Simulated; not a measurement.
Results of a calculation; reference values are marked as such.
U4+, 88 electrons, occupied as [Rn] 5f2 (the NIST ground configuration).

Level of theory: scalar-relativistic Kohn-Sham, PBE, spin-polarised, spherical densities, finite nucleus; open shells are filled with parallel spins first (spin-orbit coupling, left out, can overturn this in heavy ions); Fermi nuclear charge, rms radius 5.8571 fm (a radial shooting solver on a logarithmic mesh with Libxc functionals).

Energy parts (eV):
part                       energy
total                  -760799.36
kinetic                 893471.75
electron-nucleus      -1921305.59
Hartree                 279835.31
exchange-correlation    -12800.83

Orbitals (lengths in bohr, moments of r in powers of bohr; <r^-3> diverges for s and p1/2):
| orbital | occ. | eigenvalue (eV) | <r^-3> |
|---|---|---|---|
| 1s up | 1 | -115958.2 | - |
| 1s down | 1 | -115958.2 | - |
| 2s up | 1 | -21715.96 | - |
| 2s down | 1 | -21715.95 | - |
| 2p up | 3 | -18062.39 | 47490 |
| 2p down | 3 | -18062.39 | 47490 |
| 3s up | 1 | -5512.740 | - |
| 3s down | 1 | -5512.544 | - |
| 3p up | 3 | -4497.783 | 11520 |
| 3p down | 3 | -4497.579 | 11520 |
| 3d up | 5 | -3613.687 | 1280 |
| 3d down | 5 | -3613.529 | 1281 |
| 4s up | 1 | -1433.782 | - |
| 4s down | 1 | -1433.653 | - |
| 4p up | 3 | -1101.972 | 3028 |
| 4p down | 3 | -1101.866 | 3027 |
| 4d up | 5 | -766.9175 | 306.7 |
| 4d down | 5 | -766.8017 | 306.7 |
| 4f up | 7 | -411.8459 | 68.47 |
| 4f down | 7 | -411.6578 | 68.47 |
| 5s up | 1 | -348.7726 | - |
| 5s down | 1 | -348.1084 | - |
| 5p up | 3 | -246.2166 | 714.9 |
| 5p down | 3 | -245.3167 | 717.9 |
| 5d up | 5 | -137.7857 | 59.15 |
| 5d down | 5 | -136.6320 | 59.49 |
| 5f up | 2 | -40.3557 | 6.344 |
| 5f down | 0 | -39.1190 | 6.302 |
| 6s up | 1 | -84.6797 | - |
| 6s down | 1 | -83.4540 | - |
| 6p up | 3 | -58.5996 | 130.1 |
| 6p down | 3 | -57.6406 | 127.6 |

The highest occupied level is 5f up at -40.356 eV. For comparison, the ionisation energy in NIST's Atomic Spectra Database is 46 eV (theoretical). In exact Kohn-Sham theory the highest level is minus the ionisation energy, but local and semilocal functionals leave it too shallow, through self-interaction and a potential that decays too fast; potentials with the right tail come closer. Summed over all electrons, <r^2> = 47.38 bohr^2, which gives a Langevin (diamagnetic) susceptibility term of -37.5 x 10^-6 cm^3/mol.

Run on one thread of a shared host, so times are rough (Arm Neoverse V2): 0.3 s of CPU time, 0.3 s wall, 15 iterations on 2228 mesh points.
